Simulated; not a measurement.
Values are calculated unless marked as measured or tabulated.
Pr56+, configuration [He] 2s1.

Level of theory: Dirac Kohn-Sham, B86b exchange with PBE correlation, spin-unpolarised, spherical densities, finite nucleus; Fermi nuclear charge, rms radius 4.8919 fm (a radial shooting solver on a logarithmic mesh with Libxc functionals).

Energy parts (Ry):
total: -8113.2374
kinetic: 9003.4597
electron-nucleus: -17246.4572
Hartree: 220.2239
exchange-correlation: -90.4637

Orbitals (lengths in bohr, moments of r in powers of bohr; r(max) is where P^2 peaks):
| orbital | occ. | eigenvalue (Ry) | r(max) |
|---|---|---|---|
| 1s1/2 | 2 | -3525.157 | 0.01538 |
| 2s1/2 | 1 | -866.9317 | 0.08424 |
| 2p1/2 | 0 | -857.4906 | 0.06325 |
| 2p3/2 | 0 | -815.8876 | 0.06818 |
| 3s1/2 | 0 | -375.6792 | 0.2156 |
| 3d3/2 | 0 | -358.9137 | 0.1545 |
| 3d5/2 | 0 | -355.3627 | 0.1570 |

The highest occupied level is 2s1/2 at -11795.2 eV. Summed over all electrons, <r^2> = 0.01262 bohr^2, which gives a Langevin (diamagnetic) susceptibility term of -0.00999 x 10^-6 cm^3/mol. For comparison, the ionisation energy in NIST's Atomic Spectra Database is 11895.9 eV (theoretical). In exact Kohn-Sham theory the highest level is minus the ionisation energy, but local and semilocal functionals leave it too shallow, through self-interaction and a potential that decays too fast; potentials with the right tail come closer. The electron density at the nucleus is 3.86e+05 e/bohr^3. The density falls to 0.001 e/bohr^3 at r = 0.34 bohr.

Beside tabulated values, note that spin-unpolarised runs miss the spin-polarisation part of the exchange energy of open shells.

The run behind this needed 0.02 s of wall time on one thread (processor not recorded).
